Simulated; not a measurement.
Species: the einsteinium ion Es+. Configuration: [Rn] 5f9 7s1 7p2 (not the ground configuration).

Calculated with a radial shooting solver on a logarithmic mesh with Libxc functionals: Dirac Kohn-Sham, PBE, spin-unpolarised, spherical densities, finite nucleus; open shells are shared between the two j in proportion to 2j + 1; Fermi nuclear charge, rms radius 5.85 fm (estimated from 0.836 A^(1/3) + 0.57 fm).

Energy parts (eV):
part                       energy
total                  -924329.69
kinetic                1181323.42
electron-nucleus      -2429704.73
Hartree                 338988.05
exchange-correlation    -14936.43

Orbitals (lengths in bohr, moments of r in powers of bohr):
orbital      occ.  eigenvalue (eV)   <1/r>      <r>  small-component weight
1s1/2           2        -138610.3   140.5  0.01220                1.51e-01
2s1/2           2        -26656.38   36.18  0.05032                3.62e-02
2p1/2           2        -25809.35   36.24  0.04025                3.65e-02
2p3/2           4        -20260.56   24.82  0.05148                2.98e-02
3s1/2           2        -6900.551   13.04   0.1315                1.26e-02
3p1/2           2        -6504.653   12.97   0.1229                1.26e-02
3p3/2           4        -5201.758   9.940   0.1430                1.06e-02
3d3/2           4        -4576.426   9.844   0.1227                1.05e-02
3d5/2           6        -4324.130   9.283   0.1285                1.00e-02
4s1/2           2        -1847.686   5.598   0.2839                4.70e-03
4p1/2           2        -1663.385   5.494   0.2808                4.60e-03
4p3/2           4        -1311.301   4.456   0.3193                3.84e-03
4d3/2           4        -1019.449   4.282   0.3132                3.63e-03
4d5/2           6        -956.5811   4.085   0.3243                3.45e-03
4f5/2           6        -572.0945   3.844   0.3075                3.11e-03
4f7/2           8        -554.7432   3.770   0.3128                3.04e-03
5s1/2           2        -440.4829   2.537   0.5784                1.62e-03
5p1/2           2        -364.6486   2.428   0.5959                1.52e-03
5p3/2           4        -274.1175   2.032   0.6762                1.24e-03
5d3/2           4        -162.6838   1.816   0.7396                1.02e-03
5d5/2           6        -149.1683   1.738   0.7668                9.62e-04
6s1/2           2         -78.1649   1.078    1.253                4.10e-04
6p1/2           2         -54.8315  0.9678    1.378                3.37e-04
6p3/2           4         -39.3327  0.8021    1.613                2.46e-04
5f5/2     3.85714         -27.1809   1.259    1.048                5.39e-04
5f7/2     5.14286         -25.1755   1.226    1.076                5.15e-04
7s1/2           1         -14.0319  0.4068    3.110                6.69e-05
7p1/2    0.666667          -9.3831  0.3374    3.707                4.59e-05
7p3/2     1.33333          -7.5957  0.2913    4.259                3.56e-05

The highest occupied level is 7p3/2 at -7.596 eV. The electron density at the nucleus is 1.12e+07 e/bohr^3. The density falls to 0.001 e/bohr^3 at r = 5.31 bohr.

Cost: the run behind this took 0.24 s on one thread (processor not recorded).
